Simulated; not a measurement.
A saddle search that did not converge.

in.yaml

```yaml
crystal:
  periodic: [false, false, false]
  atoms:
    - {symbol: Mg, position_ang: [-0.209361, 0.032488, 0.124651]}
    - {symbol: O, position_ang: [0.174850, 1.547654, -1.719669]}
    - {symbol: C, position_ang: [0.728332, -1.313579, 1.383317]}
    - {symbol: H, position_ang: [-1.048850, 1.763409, -1.468653]}
    - {symbol: Cl, position_ang: [-2.539645, 1.490435, -0.586225]}
    - {symbol: H, position_ang: [0.160704, 1.189880, -2.616627]}
    - {symbol: H, position_ang: [0.043544, -2.116415, 1.702871]}
    - {symbol: H, position_ang: [1.593433, -1.784212, 0.888617]}
    - {symbol: H, position_ang: [1.096993, -0.809760, 2.291818]}
basis:
  gaussian: {orbitals: def2-SVP}
hamiltonian: {xc: pbe0, dispersion: d4}
saddle:
  f_tol: 0.04
  max_steps: 70
  order_check: false
  mode_guess:
    - [-0.9797, -0.1132, 0.5125]
    - [-0.8064, 0.7969, -0.5649]
    - [0.0000, 0.0000, 0.0000]
    - [1.8154, -0.0145, -0.7012]
    - [-0.0293, -0.6692, 0.7535]
    - [0.0000, 0.0000, 0.0000]
    - [0.0000, 0.0000, 0.0000]
    - [0.0000, 0.0000, 0.0000]
    - [0.0000, 0.0000, 0.0000]
```

An equivalent command:

```bash
dft run in.yaml --threads 4 --pin off --events-out ev --progress --plain
```

Output of the program:

```
Functional definition: PBE0
  name "PBE0"
  cite "Adamo & Barone, J. Chem. Phys. 110, 6158 (1999) doi:10.1063/1.478522"
  cite "Perdew, Burke & Ernzerhof, Phys. Rev. Lett. 77, 3865 (1996) doi:10.1103/PhysRevLett.77.3865"
  parent pbe
  parameter a = 0.25
  parameter kappa = 0.804
  parameter beta = 0.06672455060314922
  exchange = (1 - a)*pbe_x(kappa = kappa, mu = beta*pi^2/3) + a*exact_x
  correlation = pbe_c(beta = beta)
898 factors; integrals over basis functions are off by at most 3.0e-4 eV
mean field evaluation 1: about -21105.9413 eV, gradient 6.4e1 eV
mean field evaluation 2: about -21092.7101 eV, gradient 9.7e1 eV
mean field evaluation 4: about -21115.1019 eV, gradient 5.5e0 eV
mean field evaluation 8: about -21115.2164 eV, gradient 5.4e-2 eV
mean field evaluation 16: about -21115.2164 eV, gradient 2.0e-5 eV
mean field -21115.21644298 eV, -775.9698918718 hartree, gradient 2.0e-5 eV, S^2 0.000000; 0 other end points of the search recorded, 0 dependent functions left out
the calculation of the forces begins
reference -21115.21647784 eV, -775.9698931528 hartree; 24, 24 occupied and 65, 65 virtual orbitals, 898 factors
these checks for a lower state are left out or cut short: stability, starts, cluster_reference, orbital_swaps, neighbouring_geometries, increment
898 factors; integrals over basis functions are off by at most 3.0e-4 eV
mean field -21115.24045239 eV, -775.9707742012 hartree, gradient 5.1e-6 eV, S^2 0.000000; 0 other end points of the search recorded, 0 dependent functions left out
the calculation of the forces begins
reference -21115.24048723 eV, -775.9707754816 hartree; 24, 24 occupied and 65, 65 virtual orbitals, 898 factors
these checks for a lower state are left out or cut short: stability, starts, cluster_reference, orbital_swaps, neighbouring_geometries, increment
898 factors; integrals over basis functions are off by at most 3.1e-4 eV
mean field -21115.23577194 eV, -775.9706021980 hartree, gradient 4.0e-6 eV, S^2 0.000000; 0 other end points of the search recorded, 0 dependent functions left out
the calculation of the forces begins
reference -21115.23580680 eV, -775.9706034792 hartree; 24, 24 occupied and 65, 65 virtual orbitals, 898 factors
saddle step   1: F+E_penalty+E_count = -21115.31707587 eV  max|allowed force component| = 3.160e0 eV/Å  curvature = -6.1341 eV/Å²  mode residual = 2.83e0 eV/Å²  Δτ_max = 0.0000 Å  (1 rotations, 3 force calls, 55 SCF iters)  cluster: 3 rotations left out, max|force component along them| = 1.147e-7 eV/Å
saddle step   2: F+E_penalty+E_count = -21115.64665518 eV  max|allowed force component| = 1.895e0 eV/Å  curvature = -1.1648 eV/Å²  mode residual = 7.52e0 eV/Å²  Δτ_max = 0.1836 Å  (1 rotations, 3 force calls, 57 SCF iters)  cluster: 3 rotations left out, max|force component along them| = 3.302e-8 eV/Å
saddle step   3: F+E_penalty+E_count = -21115.78591202 eV  max|allowed force component| = 1.021e0 eV/Å  curvature = +1.1965 eV/Å²  mode residual = 7.41e0 eV/Å²  Δτ_max = 0.1691 Å  (1 rotations, 4 force calls, 72 SCF iters)  cluster: 3 rotations left out, max|force component along them| = 9.546e-8 eV/Å
saddle step   4: F+E_penalty+E_count = -21115.76970841 eV  max|allowed force component| = 8.819e-1 eV/Å  curvature = -1.4390 eV/Å²  mode residual = 5.13e0 eV/Å²  Δτ_max = 0.0738 Å  (1 rotations, 3 force calls, 57 SCF iters)  cluster: 3 rotations left out, max|force component along them| = 3.471e-8 eV/Å
saddle step   5: F+E_penalty+E_count = -21115.72402355 eV  max|allowed force component| = 6.373e-1 eV/Å  curvature = -1.7862 eV/Å²  mode residual = 3.34e0 eV/Å²  Δτ_max = 0.0499 Å  (1 rotations, 3 force calls, 58 SCF iters)  cluster: 3 rotations left out, max|force component along them| = 7.315e-8 eV/Å
saddle step   6: F+E_penalty+E_count = -21115.56890181 eV  max|allowed force component| = 1.086e0 eV/Å  curvature = -1.6071 eV/Å²  mode residual = 1.63e0 eV/Å²  Δτ_max = 0.1235 Å  (1 rotations, 3 force calls, 58 SCF iters)  cluster: 3 rotations left out, max|force component along them| = 1.330e-7 eV/Å
[...]
saddle step  51: F+E_penalty+E_count = -21114.76850197 eV  max|allowed force component| = 1.821e-1 eV/Å  curvature = +0.0118 eV/Å²  mode residual = 2.11e-1 eV/Å²  Δτ_max = 0.0535 Å  (1 rotations, 4 force calls, 69 SCF iters)  cluster: 3 rotations left out, max|force component along them| = 1.534e-7 eV/Å
saddle step  52: F+E_penalty+E_count = -21114.76770917 eV  max|allowed force component| = 1.795e-1 eV/Å  curvature = +0.0133 eV/Å²  mode residual = 1.60e-1 eV/Å²  Δτ_max = 0.0534 Å  (1 rotations, 4 force calls, 69 SCF iters)  cluster: 3 rotations left out, max|force component along them| = 1.475e-7 eV/Å
saddle step  53: F+E_penalty+E_count = -21114.76704328 eV  max|allowed force component| = 1.766e-1 eV/Å  curvature = +0.0153 eV/Å²  mode residual = 2.02e-1 eV/Å²  Δτ_max = 0.0533 Å  (1 rotations, 4 force calls, 69 SCF iters)  cluster: 3 rotations left out, max|force component along them| = 1.413e-7 eV/Å
saddle step  54: F+E_penalty+E_count = -21114.76647593 eV  max|allowed force component| = 1.741e-1 eV/Å  curvature = +0.0167 eV/Å²  mode residual = 1.53e-1 eV/Å²  Δτ_max = 0.0532 Å  (1 rotations, 4 force calls, 69 SCF iters)  cluster: 3 rotations left out, max|force component along them| = 1.351e-7 eV/Å
saddle step  55: F+E_penalty+E_count = -21114.76600244 eV  max|allowed force component| = 1.714e-1 eV/Å  curvature = +0.0177 eV/Å²  mode residual = 1.94e-1 eV/Å²  Δτ_max = 0.0532 Å  (1 rotations, 4 force calls, 69 SCF iters)  cluster: 3 rotations left out, max|force component along them| = 1.287e-7 eV/Å
saddle step  56: F+E_penalty+E_count = -21114.76560207 eV  max|allowed force component| = 1.692e-1 eV/Å  curvature = +0.0183 eV/Å²  mode residual = 1.48e-1 eV/Å²  Δτ_max = 0.0531 Å  (1 rotations, 4 force calls, 69 SCF iters)  cluster: 3 rotations left out, max|force component along them| = 1.223e-7 eV/Å
saddle step  57: F+E_penalty+E_count = -21114.76527345 eV  max|allowed force component| = 1.666e-1 eV/Å  curvature = +0.0191 eV/Å²  mode residual = 1.88e-1 eV/Å²  Δτ_max = 0.0530 Å  (1 rotations, 4 force calls, 69 SCF iters)  cluster: 3 rotations left out, max|force component along them| = 1.159e-7 eV/Å
saddle step  58: F+E_penalty+E_count = -21114.76500044 eV  max|allowed force component| = 1.645e-1 eV/Å  curvature = +0.0194 eV/Å²  mode residual = 1.44e-1 eV/Å²  Δτ_max = 0.0529 Å  (1 rotations, 4 force calls, 69 SCF iters)  cluster: 3 rotations left out, max|force component along them| = 1.093e-7 eV/Å
saddle step  59: F+E_penalty+E_count = -21114.76478336 eV  max|allowed force component| = 1.621e-1 eV/Å  curvature = +0.0200 eV/Å²  mode residual = 1.84e-1 eV/Å²  Δτ_max = 0.0529 Å  (1 rotations, 4 force calls, 69 SCF iters)  cluster: 3 rotations left out, max|force component along them| = 1.027e-7 eV/Å
saddle step  60: F+E_penalty+E_count = -21114.76460906 eV  max|allowed force component| = 1.601e-1 eV/Å  curvature = +0.0201 eV/Å²  mode residual = 1.40e-1 eV/Å²  Δτ_max = 0.0528 Å  (1 rotations, 4 force calls, 69 SCF iters)  cluster: 3 rotations left out, max|force component along them| = 9.589e-8 eV/Å
saddle step  61: F+E_penalty+E_count = -21114.76447894 eV  max|allowed force component| = 1.579e-1 eV/Å  curvature = +0.0204 eV/Å²  mode residual = 1.80e-1 eV/Å²  Δτ_max = 0.0528 Å  (1 rotations, 4 force calls, 69 SCF iters)  cluster: 3 rotations left out, max|force component along them| = 8.903e-8 eV/Å
saddle step  62: F+E_penalty+E_count = -21114.76438211 eV  max|allowed force component| = 1.560e-1 eV/Å  curvature = +0.0204 eV/Å²  mode residual = 1.36e-1 eV/Å²  Δτ_max = 0.0527 Å  (1 rotations, 4 force calls, 69 SCF iters)  cluster: 3 rotations left out, max|force component along them| = 8.208e-8 eV/Å
saddle step  63: F+E_penalty+E_count = -21114.76432061 eV  max|allowed force component| = 1.539e-1 eV/Å  curvature = +0.0207 eV/Å²  mode residual = 1.77e-1 eV/Å²  Δτ_max = 0.0526 Å  (1 rotations, 4 force calls, 69 SCF iters)  cluster: 3 rotations left out, max|force component along them| = 9.145e-8 eV/Å
saddle step  64: F+E_penalty+E_count = -21114.76428518 eV  max|allowed force component| = 1.521e-1 eV/Å  curvature = +0.0206 eV/Å²  mode residual = 1.33e-1 eV/Å²  Δτ_max = 0.0526 Å  (1 rotations, 4 force calls, 69 SCF iters)  cluster: 3 rotations left out, max|force component along them| = 8.497e-8 eV/Å
saddle step  65: F+E_penalty+E_count = -21114.76427818 eV  max|allowed force component| = 1.501e-1 eV/Å  curvature = +0.0208 eV/Å²  mode residual = 1.74e-1 eV/Å²  Δτ_max = 0.0525 Å  (1 rotations, 4 force calls, 69 SCF iters)  cluster: 3 rotations left out, max|force component along them| = 7.874e-8 eV/Å
saddle step  66: F+E_penalty+E_count = -21114.76429140 eV  max|allowed force component| = 1.484e-1 eV/Å  curvature = +0.0206 eV/Å²  mode residual = 1.30e-1 eV/Å²  Δτ_max = 0.0525 Å  (1 rotations, 4 force calls, 69 SCF iters)  cluster: 3 rotations left out, max|force component along them| = 7.268e-8 eV/Å
saddle step  67: F+E_penalty+E_count = -21114.76432753 eV  max|allowed force component| = 1.465e-1 eV/Å  curvature = +0.0207 eV/Å²  mode residual = 1.72e-1 eV/Å²  Δτ_max = 0.0524 Å  (1 rotations, 4 force calls, 69 SCF iters)  cluster: 3 rotations left out, max|force component along them| = 6.693e-8 eV/Å
saddle step  68: F+E_penalty+E_count = -21114.76437928 eV  max|allowed force component| = 1.449e-1 eV/Å  curvature = +0.0205 eV/Å²  mode residual = 1.28e-1 eV/Å²  Δτ_max = 0.0524 Å  (1 rotations, 4 force calls, 69 SCF iters)  cluster: 3 rotations left out, max|force component along them| = 6.139e-8 eV/Å
saddle step  69: F+E_penalty+E_count = -21114.76444935 eV  max|allowed force component| = 1.431e-1 eV/Å  curvature = +0.0206 eV/Å²  mode residual = 1.70e-1 eV/Å²  Δτ_max = 0.0523 Å  (1 rotations, 4 force calls, 69 SCF iters)  cluster: 3 rotations left out, max|force component along them| = 5.621e-8 eV/Å
saddle step  70: F+E_penalty+E_count = -21114.76453110 eV  max|allowed force component| = 1.415e-1 eV/Å  curvature = +0.0203 eV/Å²  mode residual = 1.26e-1 eV/Å²  Δτ_max = 0.0523 Å  (1 rotations, 4 force calls, 69 SCF iters)  cluster: 3 rotations left out, max|force component along them| = 5.125e-8 eV/Å
Error: the saddle search did not converge after 70 steps: max|allowed force component| = 1.42e-1 eV/Å (threshold 4.0e-2). At the last step the curvature along the mode is +0.020 eV/Å² (extrapolated from the last rotation, not read by a force call), not resolved as negative, so the search is still climbing. That curvature's residual is 1.26e-1 eV/Å². Where the curvature misses the negative of `saddle.curvature_tol` by less than that, a larger `saddle.rotation.max_rotations` or a tighter `saddle.rotation.residual_tol` may find a negative one. To go on, start nearer the saddle, give a better `saddle.mode_guess`, or set a larger `saddle.max_steps` (a set value also replaces the default of 250 for a search that goes on from a second negative curvature), or search again from the last step's geometry and mode. From 58 of its steps before the last this search moved with no negative curvature along its mode to follow. A search started from a geometry of this one does not count those moves and, where it converges, warns only of its own. Where this run's directory can be resumed (`checkpoint.write`), a resume goes on for up to `saddle.max_steps` more
F+E_penalty+E_count at the last step = -21114.76453110 eV
to start another search from the last step: its geometry and its mode (saddle.mode_guess, Cartesian):
  atoms:
    - { symbol: Mg, position_ang: [1.41197297, -0.68732050, -0.02928079] }
    - { symbol: O, position_ang: [0.97447030, 0.36176429, -1.38813724] }
    - { symbol: C, position_ang: [1.48821489, -1.87871214, 1.67989131] }
    - { symbol: H, position_ang: [-4.43519011, 3.29408642, -1.70420331] }
    - { symbol: Cl, position_ang: [-4.74117503, 4.24391882, -2.51470686] }
    - { symbol: H, position_ang: [0.89088207, 0.98128364, -2.10507579] }
    - { symbol: H, position_ang: [0.51647657, -2.39247141, 1.78654703] }
    - { symbol: H, position_ang: [2.26875022, -2.65655516, 1.68779265] }
    - { symbol: H, position_ang: [1.62559812, -1.26609396, 2.58727300] }
  mode_guess:
    - [-0.29541854, 0.12763860, 0.01568028]
    - [-0.30967930, 0.15469608, 0.03829328]
    - [-0.09333437, 0.07083577, -0.03937240]
    - [0.64182443, -0.30809370, 0.00124622]
    - [0.25091935, -0.26936213, 0.19362454]
    - [-0.10879544, 0.07282993, -0.05601664]
    - [-0.03114908, -0.02565012, 0.04960704]
    - [-0.02072236, 0.14212826, -0.17825771]
    - [-0.03364468, 0.03497730, -0.02480462]


[the SCF lines of later steps are left out]
```

Hardware: 4 CPU threads, shared host. Wall time about 2.4 min.
